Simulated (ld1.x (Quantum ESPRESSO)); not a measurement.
# Transferability test, ultrasoft potential for Mg (Z = 12)

```json
{
  "Element": "Mg",
  "Generator": "ld1.x (Quantum ESPRESSO) 7.5",
  "Type": "ultrasoft",
  "Functional": "LDA (PZ)",
  "Relativity": "non-relativistic",
  "Frozen core": "[He]",
  "Valence charge": "10",
  "Reference configuration": "2s2 2p6 3s1.5 3p0.5",
  "Partial waves": "2s (bound): rcut 1.30, rcutus 1.55 bohr; 3s (bound): rcut 1.30, rcutus 1.55 bohr; 2p (bound): rcut 1.35, rcutus 1.50 bohr; 3p (bound): rcut 1.35, rcutus 1.50 bohr; 3d channel at 0.25 Ry: rc 1.15 bohr",
  "Local potential": "the d channel",
  "Core correction": "none",
  "Augmentation charge": "PSQ, radius 1.25 bohr"
}
```

Energies are relative to the spin-unpolarised reference configuration 2s2 2p6 3s1.5 3p0.5; without spin polarisation the order of configurations can differ from experiment. Not all tests gave a result: test run stopped at test 5 of 9 (negative rho).

Its overlap operator is not positive definite in a basis up to 400 Ry (lowest eigenvalue s -0.14, p -0.15), so the file is unfit for use: the generalised eigenproblem breaks down once the basis is large enough, and its test numbers describe a broken file.

| valence configuration | charge | ΔE all-electron (eV) | error AE − PS (meV) |
| --- | --- | --- | --- |
| 2s2 2p6 3s2 3p0 | 0 | -1.724 | -2.3 |
| 2s2 2p6 3s1 3p0 | +1 | 6.337 | -0.3 |
| 2s2 2p6 3s0 3p0 | +2 | 21.361 | +2.2 |
| 2s2 2p6 3s1 3p1 | 0 | 1.783 | -3.1 |

The ghost test of this file was not conclusive.

Time and hardware: the calculation behind this needed 0.65 s (wall time) on one thread (processor not recorded).
